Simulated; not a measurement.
Problem. At45+, configuration [Kr] 4d4 (the NIST ground configuration). All-electron calculation, Dirac Kohn-Sham, relativistic LDA (MacDonald-Vosko exchange, VWN5 correlation), spin-unpolarised, spherical densities, finite nucleus; open shells fill j = l - 1/2 first; Fermi nuclear charge, rms radius 5.5391 fm. Program: a radial shooting solver on a logarithmic mesh with Libxc functionals. Some entries of the table are withheld. Estimate them.

orbital  occ.  eigenvalue (Ry)  <1/r> (bohr^-1)
1s1/2       2        -7138.127            106.6
2s1/2       2        -1424.742            26.54
2p1/2       2              (1)            26.50
2p3/2       4              (2)            20.75
3s1/2       2        -463.7471              (3)
3p1/2       2        -442.6639            9.750
3p3/2       4        -399.0919            8.244
3d3/2       4        -365.0707              (4)
3d5/2       6        -355.7931              (5)
4s1/2       2        -209.9397            4.634
4p1/2       2        -200.6375            4.557
4p3/2       4        -186.7591            4.042
4d3/2       4        -172.0551            3.923
4d5/2       0        -169.1351            3.811
5s1/2       0        -118.8531            2.634
5p1/2       0              (6)              (7)
5p3/2       0              (8)              (9)

Solution. 
(1) 2p1/2 eigenvalue (Ry): -1377.721
(2) 2p3/2 eigenvalue (Ry): -1189.359
(3) 3s1/2 <1/r> (bohr^-1): 9.839
(4) 3d3/2 <1/r> (bohr^-1): 8.134
(5) 3d5/2 <1/r> (bohr^-1): 7.807
(6) 5p1/2 eigenvalue (Ry): -114.3979
(7) 5p1/2 <1/r> (bohr^-1): 2.589
(8) 5p3/2 eigenvalue (Ry): -108.4445
(9) 5p3/2 <1/r> (bohr^-1): 2.368

Timing: the run behind this needed 0.07 s of wall time on one thread (processor not recorded).
